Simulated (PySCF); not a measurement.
A mixed set of molecules.

All values: CAM-B3LYP/def2-SVPD (PySCF) at GFN2-xTB geometries, gas phase, one conformer each. Core orbitals are frozen in the response; Δα² is half the sum of the squared differences of the principal polarisabilities.

(1) Rank by HOMO energy, highest first.
A. `C=C[C@H](C)C(=O)F`
B. `CC1(C(=O)F)CC1`
C. `CCc1cn(C)cn1`
D. `CC(C)P1(=O)CC1`
E. `CC[C@H]1C[P@H](=O)C1`
F. `C=N[SiH2]OC(C)=O`

(2) Rank by mean static polarisability, highest first.
A. `CC1(C(=O)F)CC1`
B. `C=CC1(F)COC1`
C. `CCc1cn(C)cn1`
D. `COC/C=C\C(F)F`
E. `C=N[SiH2]OC(C)=O`
F. `CC[C@H]1C[P@H](=O)C1`

Results:

(1) C (-7.59 eV), D (-8.37 eV), F (-8.67 eV), E (-9.11 eV), A (-9.45 eV), B (-10.17 eV).

(2) C (12.38 Å³), F (12.12 Å³), E (11.11 Å³), D (10.18 Å³), B (9.25 Å³), A (8.94 Å³).

All values together:

```tsv
SMILES	formula	μ (D)	HOMO (eV)	LUMO (eV)	α (Å³)	Δα (Å³)	electrons	α per electron (Å³)
C=C[C@H](C)C(=O)F	C5H7FO	3.26	-9.45	0.27	9.43	2.50	54	0.175
CC1(C(=O)F)CC1	C5H7FO	3.62	-10.17	0.66	8.94	2.30	54	0.165
CC(C)P1(=O)CC1	C5H11OP	4.43	-8.37	1.10	12.35	2.72	64	0.193
CC[C@H]1C[P@H](=O)C1	C5H11OP	4.72	-9.11	1.17	12.12	3.25	64	0.189
NCc1cccc(F)c1	C7H8FN	1.50	-8.26	0.45	13.08	6.50	66	0.198
C=CC1(F)COC1	C5H7FO	1.50	-9.18	0.92	9.25	3.08	54	0.171
COC/C=C\C(F)F	C5H8F2O	2.13	-9.08	0.51	10.18	4.74	64	0.159
CCc1cn(C)cn1	C6H10N2	3.83	-7.59	1.15	12.38	5.47	60	0.206
C=N[SiH2]OC(C)=O	C3H7NO2Si	2.76	-8.67	0.06	11.11	5.12	62	0.179
```

Conformers: `[CH2:1]=[CH:2][C@H:3]([CH3:4])[C:5](=[O:6])[F:7]` with C1–C2–C3–C4 -124°, C2–C3–C5–O6 -115°; `[CH3:1][C:2]1([C:3](=[O:4])[F:5])[CH2:6][CH2:7]1` with C1–C2–C3–O4 0°; `[CH3:1][CH:2]([CH3:3])[P:4]1(=[O:5])[CH2:6][CH2:7]1` with C1–C2–P4–O5 -172°; `[CH3:1][CH2:2][C@H:3]1[CH2:4][P@H:5](=[O:6])[CH2:7]1` with C1–C2–C3–C4 177°, C2–C3–C4–P5 101°, C3–C4–P5–O6 135°, C4–P5–C7–C3 -14°, C2–C3–C7–P5 -100°; `[NH2:1][CH2:2][c:3]1[cH:4][cH:5][cH:6][c:7]([F:8])[cH:9]1` with H–N1–C2–C3 -59° and 59°, N1–C2–C3–C4 -88°; `[CH2:1]=[CH:2][C:3]1([F:4])[CH2:5][O:6][CH2:7]1` with C1–C2–C3–F4 0°; `[CH3:1][O:2][CH2:3]/[CH:4]=[CH:5]\[CH:6]([F:7])[F:8]` with C1–O2–C3–C4 -178°, O2–C3–C4–C5 -164°, C4–C5–C6–F7 -55°; `[CH3:1][CH2:2][c:3]1[cH:4][n:5]([CH3:6])[cH:7][n:8]1` with C1–C2–C3–C4 91°; `[CH2:1]=[N:2][SiH2:3][O:4][C:5]([CH3:6])=[O:7]` with C1–N2–Si3–O4 -136°, N2–Si3–O4–C5 -167°, Si3–O4–C5–C6 178°.

Task: How closely does the mean polarisability follow the number of electrons in this set?

Result: The correlation coefficient is 0.83; α per electron runs from 0.159 to 0.206 Å³.

Time and hardware: 9 timed runs behind this (TDDFT CAM-B3LYP/def2-SVPD; inputs of 14 to 18 atoms) took 26 s to 2.1 min of wall time each (median 61 s), on one thread of various AMD EPYC, Arm Neoverse and Intel Xeon processors (where recorded). Some hosts were shared, so the times are rough.
